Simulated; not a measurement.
Reactions of `BOC(F)Cl`.

Program: an electronic-structure code. Geometries: PBE0-D4/def2-TZVP. ΔE: electronic, gas phase. CCSD(T)/CBS adds triple-zeta CCSD(T) − MP2 to the extrapolated MP2 energy (def2 sets, frozen cores). This one scheme is used for every species. Functionals use def2-TZVPP. B3LYP here is the variant with VWN-RPA as its local correlation; programs differ in this. def2 core potentials past Kr. For As, Ga, Ge, Se, Te outer-core shells are correlated without core-valence functions, which leaves a few kJ/mol of doubt a bond. Scalar relativity is left out up to krypton. One conformer a species, not always the lowest.

| reaction | ωB97M-V (eV) | B3LYP-D4 (eV) |
| --- | --- | --- |
| `BOC(F)Cl` + H₂Te → `FC(Cl)[TeH]` + `BO` | 0.08 | 0.03 |
| `BOC(F)Cl` + `OC[AsH2]` → `B[AsH]CO` + `OC(F)Cl` | 1.06 | 1.09 |
| `BOC(F)Cl` + `OB[SiH3]` → `BOB[SiH3]` + `OC(F)Cl` | 0.19 | 0.19 |
| `BOC(F)Cl` + `C=C[NH][GeH3]` → `B[N]([GeH3])C=C` + `OC(F)Cl` | -0.22 | -0.20 |
| `BOC(F)Cl` + `O=C[SeH]` → `B[Se]C=O` + `OC(F)Cl` | 0.37 | 0.39 |
| `BOC(F)Cl` + `O[SiH2]F` → `BO[SiH2]F` + `OC(F)Cl` | -0.09 | -0.10 |
| `BOC(F)Cl` + `[OH][GaH2]` → `B[O][GaH2]` + `OC(F)Cl` | -0.12 | -0.14 |

Task: Give the CCSD(T)/CBS values in the same order. (An estimate is asked.)

Result: Computed: -0.03, 1.01, 0.18, -0.26, 0.31, -0.08, -0.08 eV.

Largest T1 diagnostic: 0.016, for `B[Se]C=O`.

Wall-clock times of runs on species here (3 to 13 atoms): PBE0-D4/def2-TZVPP single point (17 runs), 0.25 to 9 s each on 2 to 4 threads, plus one NVIDIA H100 GPU for one of the runs; PBE0-D4/def2-TZVP vibrational analysis (16 runs), 1.5 s to 2.7 min each on 2 to 4 threads. They ran on various AMD EPYC and Arm Neoverse processors (where recorded). Some hosts and some GPUs were shared with other jobs. The program was a development build.
